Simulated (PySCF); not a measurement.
Isomers of C6H11FSi, mass 130.061 u with the commonest isotopes. Level of theory: PBE0/pcSseg-1 in PySCF (dipole) on a GFN2-xTB geometry, gas phase. One conformer each, none proved a minimum here; rigid rotors.

Task: Order these by rotational constant B, smallest first.
A. `[CH3:1][SiH2:2][C@:3]12[CH2:4][C@H:5]([CH2:6]1)[C@@H:7]2[F:8]` with C1–Si2–C3–C4 180°
B. `[CH3:1][CH2:2][C:3]1=[CH:4][CH2:5][SiH2:6][C@@H:7]1[F:8]` with C1–C2–C3–C4 -105°
C. `[CH2:1]=[C:2]([CH3:3])[C@@:4]1([CH2:5][F:6])[CH2:7][SiH2:8]1` with C1–C2–C4–C5 -4°, C2–C4–C5–F6 -172°
D. `[CH2:1]=[CH:2][CH2:3][Si:4]1([CH2:5][F:6])[CH2:7][CH2:8]1` with C1–C2–C3–Si4 104°, C2–C3–Si4–C5 175°, C3–Si4–C5–F6 45°
E. `[CH2:1]=[CH:2][CH2:3][C@@:4]1([CH2:5][F:6])[CH2:7][SiH2:8]1` with C1–C2–C3–C4 119°, C2–C3–C4–C5 -64°, C3–C4–C5–F6 -71°
F. `[CH2:1]=[CH:2][CH2:3][SiH2:4][CH2:5][C:6](=[CH2:7])[F:8]` with C1–C2–C3–Si4 -104°, C2–C3–Si4–C5 61°, C3–Si4–C5–C6 -176°, Si4–C5–C6–C7 110°

Result: F (801.9 MHz), D (1119 MHz), E (1202 MHz), B (1268 MHz), A (1379 MHz), C (1494 MHz).

Task: Order these by out-of-plane moment Σ m c² = (Ia + Ib − Ic)/2, largest first.
A. `[CH3:1][CH2:2][C:3]1=[CH:4][CH2:5][SiH2:6][C@@H:7]1[F:8]` with C1–C2–C3–C4 -105°
B. `[CH2:1]=[C:2]([CH3:3])[C@@:4]1([CH2:5][F:6])[CH2:7][SiH2:8]1` with C1–C2–C4–C5 -4°, C2–C4–C5–F6 -172°
C. `[CH2:1]=[CH:2][CH2:3][Si:4]1([CH2:5][F:6])[CH2:7][CH2:8]1` with C1–C2–C3–Si4 104°, C2–C3–Si4–C5 175°, C3–Si4–C5–F6 45°
D. `[CH2:1]=[CH:2][CH2:3][SiH2:4][CH2:5][C:6](=[CH2:7])[F:8]` with C1–C2–C3–Si4 -104°, C2–C3–Si4–C5 61°, C3–Si4–C5–C6 -176°, Si4–C5–C6–C7 110°
E. `[CH3:1][SiH2:2][C@:3]12[CH2:4][C@H:5]([CH2:6]1)[C@@H:7]2[F:8]` with C1–Si2–C3–C4 180°
F. `[CH2:1]=[CH:2][CH2:3][C@@:4]1([CH2:5][F:6])[CH2:7][SiH2:8]1` with C1–C2–C3–C4 119°, C2–C3–C4–C5 -64°, C3–C4–C5–F6 -71°

Result: E (50.18 u·Å²), F (47.42 u·Å²), C (41.83 u·Å²), A (39.62 u·Å²), B (37.16 u·Å²), D (36.01 u·Å²).

Task: Order these by dipole moment, largest first.
A. `[CH2:1]=[CH:2][CH2:3][C@@:4]1([CH2:5][F:6])[CH2:7][SiH2:8]1` with C1–C2–C3–C4 119°, C2–C3–C4–C5 -64°, C3–C4–C5–F6 -71°
B. `[CH2:1]=[C:2]([CH3:3])[C@@:4]1([CH2:5][F:6])[CH2:7][SiH2:8]1` with C1–C2–C4–C5 -4°, C2–C4–C5–F6 -172°
C. `[CH3:1][CH2:2][C:3]1=[CH:4][CH2:5][SiH2:6][C@@H:7]1[F:8]` with C1–C2–C3–C4 -105°

Result: C (1.95 D), A (1.74 D), B (1.28 D).

```json
{"SMILES": "C=CC[C@@]1(CF)C[SiH2]1", "point group": "C1", "Ia (u·Å²)": "214.56", "Ib (u·Å²)": "420.31", "Ic (u·Å²)": "540.04", "κ": "-0.62", "μa (D)": "0.51", "μb (D)": "1.45", "μc (D)": "0.82"}
{"SMILES": "C=C(C)[C@@]1(CF)C[SiH2]1", "point group": "C1", "Ia (u·Å²)": "222.74", "Ib (u·Å²)": "338.38", "Ic (u·Å²)": "486.81", "κ": "-0.26", "μa (D)": "1.13", "μb (D)": "0.61", "μc (D)": "0.02"}
{"SMILES": "C=CC[SiH2]CC(=C)F", "point group": "C1", "Ia (u·Å²)": "161.25", "Ib (u·Å²)": "630.23", "Ic (u·Å²)": "719.46", "κ": "-0.92", "μa (D)": "1.61", "μb (D)": "0.58", "μc (D)": "0.18"}
{"SMILES": "C=CC[Si]1(CF)CC1", "point group": "C1", "Ia (u·Å²)": "231.47", "Ib (u·Å²)": "451.70", "Ic (u·Å²)": "599.52", "κ": "-0.59", "μa (D)": "0.28", "μb (D)": "0.86", "μc (D)": "1.02"}
{"SMILES": "CCC1=CC[SiH2][C@@H]1F", "point group": "C1", "Ia (u·Å²)": "195.43", "Ib (u·Å²)": "398.47", "Ic (u·Å²)": "514.65", "κ": "-0.64", "μa (D)": "0.17", "μb (D)": "1.76", "μc (D)": "0.84"}
{"SMILES": "C[SiH2][C@]12C[C@H](C1)[C@@H]2F", "point group": "C1", "Ia (u·Å²)": "194.79", "Ib (u·Å²)": "366.51", "Ic (u·Å²)": "460.94", "κ": "-0.62", "μa (D)": "0.26", "μb (D)": "1.15", "μc (D)": "0.03"}
```

Cost: 6 timed runs behind this (PBE0/pcSseg-1 NMR shielding; inputs of 19 atoms) needed 39 to 70 s of wall time each (median 58 s), on one thread of various Arm Neoverse and Intel Xeon processors. The hosts were shared, so the times are rough.
